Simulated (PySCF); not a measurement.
C₆H₆O, SMILES C1C(CC#C)=CO1. Geometry: PBE-D3(BJ)/def2-SVP. The structure was generated by enumeration, and PubChem lists no compound with its InChIKey, so it may never have been made. One conformer was computed; it need not be the lowest.

Computed equilibrium geometry at PBE-D3(BJ)/def2-SVP (PySCF confirms it by a frequency run) as bond lengths and angles (one conformer of several):
Atoms: C1 C2 C3 C4 C5 O6 C7 H8 H9 H10 H11 H12 H13. Bond lengths (Å): C1–C2 1.222, C1–H8 1.081, C2–C3 1.467, C3–C4 1.494, C3–H9 1.112, C3–H10 1.116, C4–C5 1.356, C4–C7 1.513, C5–O6 1.388, C5–H11 1.101, O6–C7 1.476, C7–H12 1.110, C7–H13 1.109. Bond angles (°): C2–C1–H8 179.4, C1–C2–C3 178.3, C2–C3–C4 113.3, C2–C3–H9 109.6, C2–C3–H10 108.4, C4–C3–H9 108.9, C4–C3–H10 110.7, H9–C3–H10 105.5, C3–C4–C5 138.7, C3–C4–C7 135.3, C5–C4–C7 86.0, C4–C5–O6 99.0, C4–C5–H11 140.1, O6–C5–H11 120.9, C5–O6–C7 86.4, C4–C7–O6 88.6, C4–C7–H12 117.6, C4–C7–H13 116.9, O6–C7–H12 110.4, O6–C7–H13 110.5, H12–C7–H13 110.6.
Charge 0, spin multiplicity 1.
